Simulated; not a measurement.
The same path of GaH3O (5 atoms, charge 0, multiplicity 1) was run twice with different band settings. Lost on the way: Ga1–H2, Ga1–H3. Made: H2–H3.

These are results of an electronic-structure code, RKS B3LYP-D4/def2-SVP, not measurements.

Relaxed end points:

```xyz
5
Properties=species:S:1:pos:R:3
Ga 0.385 -0.082 0.199
H 0.205 -0.244 1.750
H 1.680 0.239 -0.611
O -1.060 -0.281 -0.845
H -1.882 -0.480 -0.378
```

```xyz
5
Properties=species:S:1:pos:R:3
Ga -1.116 -0.193 -2.251
H 1.048 -0.010 1.004
H 1.597 0.052 1.531
O -0.814 -0.254 -0.462
H -1.387 -0.442 0.293
```

Common settings: movable images 7; climbing image yes; spring 5.0 eV/Å²; optimiser quadratic models (default); start path through a guess of the saddle point; iteration limit 60; end points relaxed.

| run | force threshold |
| --- | --- |
| 1 | 0.03 eV/Å |
| 2 | 0.2 eV/Å |

Task: What does each run give, and how far can it be trusted?

Result: Run 1: converged after 26 iterations, highest image 3.013 eV above the first end. Neighbouring images differ by up to 2.2 eV, so the band resolves the path poorly. A vibrational analysis at the climbing image gives one clearly imaginary mode, 1424i cm⁻¹: a first-order saddle point.
Run 2: converged after 33 iterations, highest image 3.062 eV above the first end. The threshold of 0.2 eV/Å is loose, so the images may lie well off the minimum-energy path. Neighbouring images differ by up to 2.9 eV, so the band resolves the path poorly. The order of the stationary point at the top wasn't checked.
The orbitals stay closed-shell, which can raise the energy where a bond breaks towards radicals; this wasn't checked here.

Wall-clock times: B3LYP-D4/def2-SVP relaxation (2 runs, 5 atoms), 6.4 to 16 s each; B3LYP-D4/def2-SVP vibrational analysis, 18 s; B3LYP-D4/def2-SVP path search (2 runs, 5 atoms), 2.4 to 3.1 min each. They ran on one thread of Intel Xeon 6975P-C (Granite Rapids). Launch command: `dft run input.yaml --threads 1 --pin off --max-ram 2048MiB --backend cpu --events-out ev --progress --plain --runs-dir out`. Each time covers all that its run computed. The hosts were shared with other jobs. The program was a development build.
